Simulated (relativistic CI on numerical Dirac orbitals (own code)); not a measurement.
**Energy levels of No XLII**

These numbers are calculated, not measured: Dirac-Coulomb-Breit CI, separate exchange-only KLI orbitals for each configuration, model QED (radiative potential, 1s self-energy scaled to tabulated hydrogen-like ionisation energies), unscaled Slater integrals (own radial code, finite nucleus).

Configuration list (outside the closed core [Kr]): 4d10 4f14 5s, 4d10 4f14 5p, 4d10 4f14 5d, 4d10 4f13 5s2, 4d10 4f14 5f, 4d10 4f14 5g, 4d10 4f13 5s 5p, 4d10 4f13 5s 5d, 4d10 4f14 6s, 4d9 4f14 5s2, 4d10 4f14 6p, 4d10 4f13 5s 5f, 4d10 4f14 6d, 4d9 4f14 5s 5p, 4d10 4f13 5s 6s, 4d10 4f14 6f, 4d10 4f13 5s 5g. Double excitations out of closed p, d and f shells are left out; levels of such configurations are missing from the list, as are those of other unlisted configurations, and high levels can miss mixing partners.

The lowest level is 4d10 4f14 5s 2S_1/2, with 100 % of that term; Hund's rules for 4d10 4f14 5s give 2S with J = 1/2, in agreement.

| No. | Configuration | Term | J | E (10³ cm⁻¹) | % | Next component (%) | Landé g |
| --- | --- | --- | --- | --- | --- | --- | --- |
| 1 | 4d10 4f14 5s | 2S | 1/2 | 0.0 | 100 |  | 1.996 |
| 2 | 4d10 4f14 5p | 2P° | 1/2 | 727.4 | 100 |  | 0.660 |
| 3 | 4d10 4f14 5p | 2P° | 3/2 | 1921.6 | 100 |  | 1.330 |
| 4 | 4d10 4f13 5s2 | 2F° | 7/2 | 2251.2 | 100 |  | 1.136 |
| 5 | 4d10 4f13 5s2 | 2F° | 5/2 | 2426.2 | 100 |  | 0.849 |
| 6 | 4d10 4f13 5s 5p | 4D | 7/2 | 2894.4 | 32 | 26 4F | 1.180 |
| 7 | 4d10 4f13 5s 5p | 2G | 9/2 | 2948.8 | 40 | 34 4G | 1.183 |
| 8 | 4d10 4f13 5s 5p | 2G | 7/2 | 2949.2 | 33 | 27 4D | 1.111 |
| 9 | 4d10 4f13 5s 5p | 2D | 5/2 | 2951.7 | 38 | 26 2F | 1.084 |
| 10 | 4d10 4f14 5d | 2D | 3/2 | 3038.3 | 99 | 1 4d10 4f13 5s 5p 2D | 0.794 |
| 11 | 4d10 4f13 5s 5p | 4G | 5/2 | 3071.4 | 56 | 16 2F | 0.770 |
| 12 | 4d10 4f13 5s 5p | 2G | 7/2 | 3125.7 | 42 | 31 4G | 0.988 |
| 13 | 4d10 4f13 5s 5p | 2D | 5/2 | 3128.7 | 30 | 26 2F | 0.985 |
| 14 | 4d10 4f13 5s 5p | 4F | 3/2 | 3133.2 | 46 | 40 2D | 0.657 |
| 15 | 4d10 4f14 5d | 2D | 5/2 | 3256.4 | 100 |  | 1.197 |
| 16 | 4d10 4f13 5s 5p | 4G | 11/2 | 4095.9 | 100 |  | 1.267 |
| 17 | 4d10 4f13 5s 5p | 2D | 3/2 | 4110.5 | 73 | 25 4D | 0.878 |
| 18 | 4d10 4f13 5s 5p | 4D | 5/2 | 4115.3 | 39 | 30 2F | 1.146 |
| 19 | 4d10 4f13 5s 5p | 2F | 7/2 | 4122.9 | 34 | 29 4F | 1.221 |
| 20 | 4d10 4f13 5s 5p | 4F | 9/2 | 4124.0 | 56 | 26 2G | 1.240 |
| 21 | 4d10 4f13 5s 5p | 2D | 5/2 | 4208.5 | 69 | 19 2F | 1.119 |
| 22 | 4d10 4f13 5s 5p | 2G | 9/2 | 4214.6 | 72 | 15 4G | 1.143 |
| 23 | 4d10 4f13 5s 5p | 2F | 7/2 | 4236.2 | 69 | 16 2G | 1.121 |
| 24 | 4d10 4f13 5s 5p | 4D | 1/2 | 4259.2 | 100 |  | -0.014 |
| 25 | 4d10 4f13 5s 5p | 4D | 3/2 | 4276.0 | 61 | 26 4F | 0.934 |
| 26 | 4d10 4f13 5s 5p | 2G | 9/2 | 4284.9 | 61 | 34 4G | 1.136 |
| 27 | 4d10 4f13 5s 5p | 4F | 5/2 | 4295.4 | 49 | 20 4D | 1.056 |
| 28 | 4d10 4f13 5s 5p | 4F | 7/2 | 4299.4 | 32 | 28 4G | 1.098 |
| 29 | 4d10 4f13 5s 5p | 2D | 3/2 | 4379.9 | 73 | 25 4F | 0.697 |
| 30 | 4d10 4f13 5s 5p | 2G | 7/2 | 4392.6 | 70 | 16 2F | 0.949 |
| 31 | 4d10 4f13 5s 5p | 2F | 5/2 | 4410.2 | 71 | 12 4G | 0.874 |
| 32 | 4d10 4f14 5f | 2F° | 5/2 | 4615.6 | 100 |  | 0.854 |
| 33 | 4d10 4f14 5f | 2F° | 7/2 | 4673.4 | 100 |  | 1.140 |
| 34 | 4d10 4f13 5s 5d | 4P° | 5/2 | 5241.1 | 63 | 27 4D° | 1.480 |
| 35 | 4d10 4f13 5s 5d | 2H° | 9/2 | 5267.3 | 50 | 35 4H° | 0.966 |
| 36 | 4d10 4f13 5s 5d | 2P° | 3/2 | 5272.3 | 42 | 20 4D° | 1.215 |
| 37 | 4d10 4f13 5s 5d | 4F° | 7/2 | 5276.9 | 39 | 30 4D° | 1.209 |
| 38 | 4d10 4f13 5s 5d | 4H° | 11/2 | 5282.4 | 45 | 44 2H° | 1.125 |
| 39 | 4d10 4f13 5s 5d | 2F° | 5/2 | 5297.3 | 33 | 26 4F° | 1.024 |
| 40 | 4d10 4f13 5s 5d | 4G° | 9/2 | 5303.2 | 30 | 29 4F° | 1.161 |
| 41 | 4d10 4f13 5s 5d | 2G° | 7/2 | 5307.0 | 40 | 22 2F° | 1.027 |
| 42 | 4d10 4f14 6s | 2S | 1/2 | 5401.4 | 100 |  | 1.999 |
| 43 | 4d10 4f13 5s 5d | 4H° | 7/2 | 5434.4 | 84 | 13 2G° | 0.703 |
| 44 | 4d10 4f13 5s 5d | 2D° | 3/2 | 5443.0 | 25 | 21 4D° | 1.119 |
| 45 | 4d10 4f13 5s 5d | 4D° | 1/2 | 5455.1 | 55 | 23 2P° | 0.721 |
| 46 | 4d10 4f13 5s 5d | 2D° | 5/2 | 5456.4 | 27 | 27 2F° | 0.970 |
| 47 | 4d10 4f13 5s 5d | 4F° | 3/2 | 5459.1 | 53 | 25 4P° | 0.817 |
| 48 | 4d10 4f13 5s 5d | 2H° | 9/2 | 5461.2 | 46 | 39 4H° | 0.967 |
| 49 | 4d10 4f13 5s 5d | 4H° | 13/2 | 5471.1 | 100 |  | 1.225 |
| 50 | 4d10 4f13 5s 5d | 4G° | 5/2 | 5475.2 | 57 | 20 2F° | 0.802 |
| 51 | 4d10 4f13 5s 5d | 2G° | 7/2 | 5486.4 | 36 | 31 4G° | 1.024 |
| 52 | 4d10 4f13 5s 5d | 2D° | 5/2 | 5488.9 | 54 | 17 2F° | 1.211 |
| 53 | 4d10 4f13 5s 5d | 2D° | 3/2 | 5492.0 | 57 | 31 2P° | 1.019 |
| 54 | 4d10 4f13 5s 5d | 4G° | 11/2 | 5500.9 | 68 | 25 2H° | 1.213 |
| 55 | 4d10 4f13 5s 5d | 4F° | 9/2 | 5501.2 | 53 | 37 2G° | 1.225 |
| 56 | 4d10 4f13 5s 5d | 2F° | 7/2 | 5502.7 | 50 | 29 4D° | 1.209 |
| 57 | 4d10 4f13 5s 5d | 2P° | 1/2 | 5516.6 | 96 | 3 4P° | 0.709 |
| 58 | 4d10 4f13 5s 5d | 2H° | 11/2 | 5525.3 | 72 | 15 4H° | 1.115 |
| 59 | 4d10 4f13 5s 5d | 2D° | 5/2 | 5537.4 | 58 | 31 2F° | 1.085 |
| 60 | 4d10 4f13 5s 5d | 2P° | 3/2 | 5538.2 | 87 | 6 4P° | 1.304 |
| 61 | 4d10 4f13 5s 5d | 2F° | 7/2 | 5544.8 | 65 | 21 2G° | 1.104 |
| 62 | 4d10 4f13 5s 5d | 2G° | 9/2 | 5552.1 | 70 | 14 2H° | 1.093 |
| 63 | 4d10 4f13 5s 5d | 4P° | 1/2 | 5629.0 | 75 | 17 4D° | 2.061 |
| 64 | 4d10 4f13 5s 5d | 4D° | 3/2 | 5650.3 | 50 | 28 4P° | 1.247 |
| 65 | 4d10 4f13 5s 5d | 2H° | 11/2 | 5659.7 | 60 | 33 4H° | 1.112 |
| 66 | 4d10 4f13 5s 5d | 4D° | 5/2 | 5664.9 | 37 | 34 4F° | 1.158 |
| 67 | 4d10 4f13 5s 5d | 4F° | 7/2 | 5676.0 | 36 | 26 4G° | 1.123 |
| 68 | 4d10 4f13 5s 5d | 4G° | 9/2 | 5676.9 | 33 | 27 2G° | 1.081 |
| 69 | 4d10 4f13 5s 5d | 2P° | 1/2 | 5684.2 | 72 | 28 4D° | 0.472 |
| 70 | 4d10 4f13 5s 5d | 2H° | 9/2 | 5704.5 | 60 | 25 2G° | 0.982 |

Energies count from the lowest computed level; ° marks odd parity.

The mean weight of the leading LS term, summed over parents, in these 70 levels is 62 %, and that of the leading jj configuration (from the same eigenvectors) 97 %, so jj coupling describes them better and the LS labels are nominal.

At this charge energies of transitions that change n are usually good to better than 1 %, and those within a shell (Δn = 0) to a few per cent.

LS names give the leading component of a level, which can be under half, so a name can repeat, a term be missing and a line seem to break the LS rules.

Run time: the run behind this took 1.3 s of wall time on one thread of Arm Neoverse V1. The host was shared with other jobs, which can slow a run.
